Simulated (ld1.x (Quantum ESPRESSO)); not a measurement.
# mercury: TM pseudisation with LDA (PZ), fully relativistic reference atom.

mercury (Hg), norm-conserving Troullier–Martins (Kleinman–Bylander form), made with ld1.x (Quantum ESPRESSO) 7.5 (LDA (PZ), fully relativistic). Core [Kr] 4d10, reference 4f14 5s2 5p6 5d10 6s1.75 6p0.25. Waves: 5p (bound): rc 1.15 bohr; 5d (bound): rc 1.90 bohr; 4f (bound): rc 0.70 bohr; 5s (bound): rc 1.50 bohr. Local part: the s channel. Core correction: none.

Open shells are filled in proportion to 2j + 1 (rel_dist='average').

Occupied shells without a wave of their own: 6p, 6s. They enter only through the test configuration that unscreens the potential.

Problem. Does the generator finish with these settings?

Solution. No. ld1.x (Quantum ESPRESSO) 7.5 stopped with "run_pseudo: Errors in PS-KS equation": the pseudo-atom solver did not find the valence states with the expected number of nodes, which is the usual sign of a ghost state. Before that it printed "Warning: n=4, l=3 expected 0 nodes, found 1".

Timing: the calculation behind this lasted 1.2 s of wall time on one thread (processor not recorded).
